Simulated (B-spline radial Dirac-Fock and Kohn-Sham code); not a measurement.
# Two-hole binding energies of Np⁺

System: neptunium as Np⁺, [Rn] 5f4 6d1 7s1.

Method: multi-electron Dirac-Fock with separately optimised hole states, Breit and Lamb-shift corrections added in first order. Computed with a radial finite-basis atomic code. U is the two-hole binding energy less the two single-hole energies, the effective repulsion of the holes after relaxation. Each two-hole energy is an average over J within one jj subconfiguration.

| holes | E(a) (eV) | E(b) (eV) | E(ab) (eV) | U (eV) |
| --- | --- | --- | --- | --- |
| 1s⁻¹ 2p1/2⁻¹ | 118676.5 | 21613.2 | 140925.9 | 636.2 |
| 1s⁻¹ 3d3/2⁻¹ | 118676.5 | 3864.8 | ? | ? |
| 2s⁻¹ 2p3/2⁻¹ | 22445.4 | 17622.1 | 40343.4 | 275.8 |
| 2p1/2⁻¹ 3p3/2⁻¹ | 21613.2 | 4454.7 | 26196.2 | 128.3 |
| 2p1/2⁻¹ 3d3/2⁻¹ | 21613.2 | 3864.8 | 25615.6 | 137.6 |
| 2p3/2⁻¹ 3p1/2⁻¹ | 17622.1 | 5384.8 | 23147.6 | 140.6 |
| 2p3/2⁻¹ 3d5/2⁻¹ | 17622.1 | 3679.6 | 21430.2 | 128.4 |
| 3p1/2⁻¹ 3p3/2⁻¹ | 5384.8 | 4454.7 | 9927.7 | 88.2 |
| 3p3/2⁻² | 4454.7 | 4454.7 | 8994.1 | 84.7 |
| 3d3/2⁻² | 3864.8 | 3864.8 | 7832.4 | 102.9 |
| 4d3/2⁻² | 832.7 | 832.7 | 1702.2 | 36.9 |
| 4d5/2⁻² | 787.6 | 787.6 | 1611.3 | 36.1 |
| 4f7/2⁻² | 416.8 | 416.8 | 871.1 | 37.5 |
| 5d3/2⁻² | 125.3 | 125.3 | 267.9 | 17.4 |

Q: Give the missing two-hole energy and U.

A: E(ab) = 122684.3 eV and U = 143.0 eV.
